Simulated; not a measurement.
Task: Pu XXXVIII, configuration [Kr] 4d10 4f11. All-electron calculation, scalar-relativistic Kohn-Sham, LB94 model potential, spin-polarised, spherical densities, finite nucleus; open shells are filled with parallel spins first (spin-orbit coupling, left out, can overturn this in heavy ions); Fermi nuclear charge, rms radius 5.8948 fm. Program: a radial shooting solver on a logarithmic mesh with Libxc functionals. Some entries of the table are withheld. Estimate them.

orbital,occ.,eigenvalue (eV),<r> (bohr)
1s down,1,-123882.5,0.01321
1s up,1,-123882.5,0.01321
2s down,1,-24446.82,0.05539
2s up,1,-24446.68,0.05539
2p down,3,-20406.94,0.05188
2p up,3,-20406.82,0.05188
3s up,1,-7179.185,0.1427
3s down,1,-7178.571,0.1426
3p up,3,-6061.572,0.1472
3p down,3,-6060.684,0.1471
3d up,5,-5124.547,0.1339
3d down,5,-5124.005,0.1338
4s up,1,-2744.010,0.3037
4s down,1,-2738.602,0.3038
4p up,3,(1),0.3253
4p down,3,(2),0.3255
4d up,5,(3),0.3320
4d down,5,(4),0.3323
4f up,7,(5),0.3157
4f down,4,(6),0.3159

Result: 
(1) 4p up eigenvalue (eV): -2370.198
(2) 4p down eigenvalue (eV): -2365.139
(3) 4d up eigenvalue (eV): -2009.263
(4) 4d down eigenvalue (eV): -2004.314
(5) 4f up eigenvalue (eV): -1641.326
(6) 4f down eigenvalue (eV): -1636.473

The run behind this took 0.45 s (wall time) on one thread (processor not recorded).
